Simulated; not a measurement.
Results of a calculation; reference values are marked as such.
Correlation energies from several functionals, in hartree. Species: He [He]; H 1s1. Level of theory: non-relativistic Kohn-Sham, LDA (Slater exchange, Perdew-Wang correlation), spin-polarised, spherical densities, point nucleus (a radial shooting solver on a logarithmic mesh with Libxc functionals). Every spin shell is full or empty, so the densities are truly spherical. Functionals are evaluated on that one density, not self-consistently.

functional,He,H
PW92,-0.11108,-0.021698
VWN5,-0.11146,-0.021658
PZ,-0.11091,-0.021838
Wigner,-0.095367,0
LYP,-0.043517,0
P86,-0.043080,-0.0026280
AM05,-0.096619,-0.018959
OP (B88),-0.050864,0
revTPSS,-0.045428,0
SCAN,-0.037642,0
r2SCAN,-0.037642,0
Tao-Mo,-0.028567,0

Time and hardware: of two timed runs behind this, the shorter took 0.1 s of wall time and the longer 0.12 s, on one thread (processor not recorded).
